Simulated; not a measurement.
Species: Cf XXVIII. Configuration: [Xe] 4f14 5d3.

Calculated with a radial shooting solver on a logarithmic mesh with Libxc functionals: scalar-relativistic Kohn-Sham, r2SCAN, spin-polarised, spherical densities, finite nucleus; open shells are filled with parallel spins first (spin-orbit coupling, left out, can overturn this in heavy ions); meta-GGA in the generalised Kohn-Sham scheme; Fermi nuclear charge, rms radius 5.84 fm (estimated from 0.836 A^(1/3) + 0.57 fm).

Energy parts (eV):
| part | energy |
|---|---|
| total | -887835.67 |
| kinetic | 1074936.70 |
| electron-nucleus | -2222816.35 |
| Hartree | 273671.57 |
| exchange-correlation | -13627.59 |

Orbitals (lengths in bohr, moments of r in powers of bohr; r(max) is where P^2 peaks):
orbital	occ.	eigenvalue (eV)	<r^2>	<r>	r(max)	<r^4>
1s down	1	-136365.2	0.0002180	0.01240	0.007210	1.390e-07
1s up	1	-136365.1	0.0002180	0.01240	0.007210	1.390e-07
2s up	1	-26766.07	0.003226	0.05197	0.04368	0.00001840
2s down	1	-26764.54	0.003226	0.05197	0.04368	0.00001840
2p up	3	-21848.89	0.002991	0.04935	0.03806	0.00001795
2p down	3	-21847.58	0.002991	0.04935	0.03806	0.00001795
3s up	1	-7443.309	0.02064	0.1341	0.1241	0.0006441
3s down	1	-7442.982	0.02064	0.1341	0.1241	0.0006439
3p up	3	-6093.419	0.02273	0.1399	0.1284	0.0008087
3p down	3	-6092.992	0.02272	0.1398	0.1284	0.0008084
3d up	5	-5032.726	0.01904	0.1277	0.1054	0.0006303
3d down	5	-5031.727	0.01904	0.1277	0.1055	0.0006303
4s up	1	-2486.767	0.09326	0.2876	0.2750	0.01238
4s down	1	-2485.608	0.09331	0.2877	0.2750	0.01238
4p up	3	-2042.912	0.1102	0.3116	0.2964	0.01756
4p down	3	-2041.977	0.1102	0.3117	0.2965	0.01755
4d up	5	-1634.938	0.1185	0.3212	0.2985	0.02128
4d down	5	-1633.686	0.1184	0.3212	0.2986	0.02122
4f up	7	-1220.062	0.1111	0.3099	0.2556	0.02101
4f down	7	-1218.637	0.1108	0.3096	0.2556	0.02085
5s up	1	-1068.225	0.3561	0.5656	0.5523	0.1725
5s down	1	-1062.442	0.3543	0.5640	0.5510	0.1710
5p up	3	-914.0847	0.4298	0.6207	0.6073	0.2521
5p down	3	-907.2189	0.4280	0.6192	0.6058	0.2504
5d up	3	-757.7942	0.5086	0.6732	0.6564	0.3588
5d down	0	-750.2033	0.5064	0.6715	0.6543	0.3565
6s up	0	-585.5608	1.036	0.9651	0.9854	1.424
6s down	0	-578.0262	1.041	0.9671	0.9828	1.442
6p up	0	-517.1957	1.244	1.057	1.084	2.054
6p down	0	-509.7501	1.259	1.063	1.088	2.111

The highest occupied level is 5d up at -757.79 eV. Summed over all electrons, <r^2> = 8.789 bohr^2, which gives a Langevin (diamagnetic) susceptibility term of -6.96 x 10^-6 cm^3/mol. The spin density at the nucleus is -134.9 e/bohr^3 (1s -2.2, 2s -53.0, 3s 18.0, 4s 73.8, 5s -171.5).

The run behind this took 0.26 s on one thread (processor not recorded).
